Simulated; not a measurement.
The numbers below are computed, except where a source is named.
All-electron atom: the technetium ion Tc5+ in [Kr] 4d1.5 5d0.5 (fractional occupations, a model configuration).

Level of theory: scalar-relativistic Kohn-Sham, PBE, spin-polarised, spherical densities, point nucleus; open shells are filled with parallel spins first (spin-orbit coupling, left out, can overturn this in heavy ions) (a radial shooting solver on a logarithmic mesh with Libxc functionals).

Energy parts (hartree):
total: -4279.43373
kinetic: 4419.26660
electron-nucleus: -10216.91497
Hartree: 1644.22939
exchange-correlation: -126.01474

Orbitals (lengths in bohr, moments of r in powers of bohr):
orbital	occ.	eigenvalue (hartree)	<r^2>
1s down	1	-769.5068	0.001586
1s up	1	-769.5066	0.001586
2s up	1	-112.0391	0.02638
2s down	1	-112.0279	0.02637
2p up	3	-100.5449	0.02076
2p down	3	-100.5366	0.02076
3s up	1	-21.64109	0.1973
3s down	1	-21.63537	0.1973
3p up	3	-17.86877	0.2013
3p down	3	-17.86222	0.2012
3d up	5	-11.77109	0.1903
3d down	5	-11.76075	0.1901
4s up	1	-5.16473	1.198
4s down	1	-5.10809	1.192
4p up	3	-4.09283	1.418
4p down	3	-4.03247	1.414
4d up	1.5	-2.50975	2.113
4d down	0	-2.44617	2.114
5s up	0	-1.89504	5.774
5s down	0	-1.83986	5.701
5p up	0	-1.58429	7.190
5p down	0	-1.52545	7.035
5d up	0.5	-1.13570	11.18

The highest occupied level is 5d up at -30.904 eV. The configuration is held as typed, so some empty levels lie below it. Spin moment in Bohr magnetons: 2. The density falls to 0.001 e/bohr^3 at r = 3.70 bohr.

The run behind this took 0.38 s on one thread (processor not recorded).
